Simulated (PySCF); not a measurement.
## Substituent chemical shifts

Parent skeleton `[O:1]=[CH:2][NH:3][CH:4]1[CH:5]=[CH:6][CH2:7]1`; one hydrogen on atom 7 is replaced by X. Hydrogens on one atom are averaged.

Level of theory: geometry: GFN2-xTB, PBE0/pcSseg-1 with gauge-including orbitals, in PySCF 2.14 (no relativistic terms, one conformer, fast rotation and ring inversion assumed for equivalent nuclei, gas phase).

δ = σ(ref) − σ, references computed at the same level: $^{17}$O vs H2O; TMS for $^{13}$C and $^{1}$H; NH3 for $^{15}$N.

(1) Order these by the shift of C5, most shielded first.
A. X = N=CH2
B. X = NHCHO
C. X = C(S)CH3
D. X = ethynyl
E. X = CHO

(2) Order these by the shift of C4, most shielded first.
A. X = N=CH2
B. X = CHF2
C. X = NHCHO

## Answers

(1) A (142.5 ppm), C (144.3 ppm), B (148.7 ppm), D (150.8 ppm), E (153.9 ppm).

(2) B (49.8 ppm), A (56.0 ppm), C (62.7 ppm).

Unscaled 17O shifts of doubly bonded oxygen tend to come out too high, by tens of ppm or more. Experimental scales use liquid or dissolved standards, which lie at an offset from isolated H2O (liquid H2O: subtract about 36 ppm) and NH3 (liquid NH3: subtract about 20 ppm). Unscaled 15N shifts of sp2 nitrogen come out 20 to 40 ppm too high even then.

Timing: 9 timed runs behind this (PBE0/pcSseg-1 NMR shielding; inputs of 14 to 20 atoms) took 52 s to 2.4 min of wall time each (median 90 s), on one thread of Intel Xeon or Intel Xeon at 2.5 GHz. The hosts were shared with other jobs, which can slow a run.
